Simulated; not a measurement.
Results of a calculation; reference values are marked as such.
Ionisation ladder of mendelevium, from Md LXVII to Md LXXXVIII. Each ion is in the ground configuration listed by NIST, and IE = E(next ion) - E(this ion). Code: a radial shooting solver on a logarithmic mesh with Libxc functionals. Model: non-relativistic Kohn-Sham, TPSS, spin-polarised, spherical densities, point nucleus; open shells are filled with parallel spins first (spin-orbit coupling, left out, can overturn this in heavy ions); meta-GGA in the generalised Kohn-Sham scheme; relativity is left out, which matters for an element this heavy.

species          configuration  E (hartree)  IE, Delta-SCF (eV)  IE, NIST (eV)    kind  error (eV)
Md LXVII     [Ar] 3d10 4s2 4p5  -28251.9368              4679.0           4800  theory      -121.0
Md LXVIII    [Ar] 3d10 4s2 4p4  -28079.9884              4754.9           4890  theory      -135.1
Md LXIX      [Ar] 3d10 4s2 4p3  -27905.2493              4856.6           4970  theory      -113.4
Md LXX       [Ar] 3d10 4s2 4p2  -27726.7727              4935.3           5580  theory      -644.7
Md LXXI      [Ar] 3d10 4s2 4p1  -27545.4056              5012.3           5680  theory      -667.7
Md LXXII         [Ar] 3d10 4s2  -27361.2056              5218.1           5930  theory      -711.9
Md LXXIII        [Ar] 3d10 4s1  -27169.4426              5303.1           6030  theory      -726.9
Md LXXIV             [Ar] 3d10  -26974.5555              9460.8           9430  theory       +30.8
Md LXXV               [Ar] 3d9  -26626.8786              9646.0           9620  theory       +26.0
Md LXXVI              [Ar] 3d8  -26272.3936              9831.9           9810  theory       +21.9
Md LXXVII             [Ar] 3d7  -25911.0763             10018.4          10020  theory        -1.6
Md LXXVIII            [Ar] 3d6  -25542.9085             10205.0          10220  theory       -15.0
Md LXXIX              [Ar] 3d5  -25167.8833             10449.1          10410  theory       +39.1
Md LXXX               [Ar] 3d4  -24783.8850             10641.9          10930  theory      -288.1
Md LXXXI              [Ar] 3d3  -24392.8019             10835.3          11130  theory      -294.7
Md LXXXII             [Ar] 3d2  -23994.6116             11029.1          11350  theory      -320.9
Md LXXXIII            [Ar] 3d1  -23589.2979             11223.1          11560  theory      -336.9
Md LXXXIV                 [Ar]  -23176.8559             11754.3          12130  theory      -375.7
Md LXXXV          [Ne] 3s2 3p5  -22744.8924             11916.8          12310  theory      -393.2
Md LXXXVI         [Ne] 3s2 3p4  -22306.9571             12075.8          12500  theory      -424.2
Md LXXXVII        [Ne] 3s2 3p3  -21863.1789             12291.2          12680  theory      -388.8
Md LXXXVIII       [Ne] 3s2 3p2  -21411.4858             12456.2          14560  theory     -2103.8

Reference values: NIST Atomic Spectra Database (exp. = measured, semi-emp. = semi-empirical, theory = theoretical value adopted there). The ionisation energy per charge of the ion left behind rises most, in proportion, at Md LXXIV ([Ar] 3d10), from 72.646 to 127.85 eV. Relativity is left out here, which matters for elements this heavy. Open shells are spherical and high-spin; term and fine-structure splittings are not resolved.

Run times: 23 timed runs behind this needed 0.08 to 0.15 s of wall time each (median 0.1 s), on one thread (processor not recorded).
